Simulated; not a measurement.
**Ligand exchange: CBr3F + LiCl → CBr2ClF + LiBr**

Species: CBr3F `FC(Br)(Br)Br`, singlet; LiCl, singlet; CBr2ClF (dibromochlorofluoromethane) `FC(Cl)(Br)Br`, singlet; LiBr, singlet. The partners trade Br for Cl: C–Br and Li–Cl bonds give way to C–Cl and Li–Br.

Shapes, held fixed at every level: PBE0-D4/def2-TZVP. Programs: an electronic-structure code. The zero-point and thermal change to 298 K, harmonic and unscaled (PBE0-D4/def2-TZVP), is +0.5 kJ/mol.

Problem. Estimate ΔH(298 K) of this reaction.

Solution. The highest level, CCSD(T)/def2-TZVPP, gives ΔH(298 K) = -10.0 kJ/mol; the levels span -27.4 to -10.0. The column of differences is taken from that level and isn't an error. No measured value is set beside it here. Relativity is left out for Br. Outer-core shells of Br, Li are correlated in most correlated rows, in sets that cover them unevenly.

```
             level                    kind  ΔH(298 K) (kJ/mol)  less CCSD(T)/def2-TZVPP
       HF/def2-SVP            Hartree–Fock               -23.8                    -13.8
  SPW92/def2-TZVPP                     LDA               -13.7                     -3.7
wB97M-V/def2-TZVPP  range-separated hybrid               -13.6                     -3.6
wB97X-V/def2-TZVPP  range-separated hybrid               -13.6                     -3.6
      MP2/def2-SVP     perturbation theory               -25.6                    -15.6
     CCSD/def2-SVP   coupled cluster or CI               -27.4                    -17.4
   CCSD/def2-TZVPP   coupled cluster or CI               -10.9                     -0.9
CCSD(T)/def2-TZVPP   coupled cluster or CI               -10.0                      0.0
```

Cost: 24 timed runs behind this (inputs of 2 to 5 atoms) took 0.25 s to 3.2 min of wall time each (median 2.8 s), on 2 to 4 threads of AMD EPYC 7R13 or Arm Neoverse V2 (where recorded). For example: CCSD(T)/def2-SVP single point (4 runs), 0.3 to 14 s each; CCSD(T)/def2-TZVPP single point (4 runs), 0.65 s to 3.2 min each. The times give a sense of scale, and aren't a controlled comparison. Some hosts were shared, so the times are rough. The program was a development build.
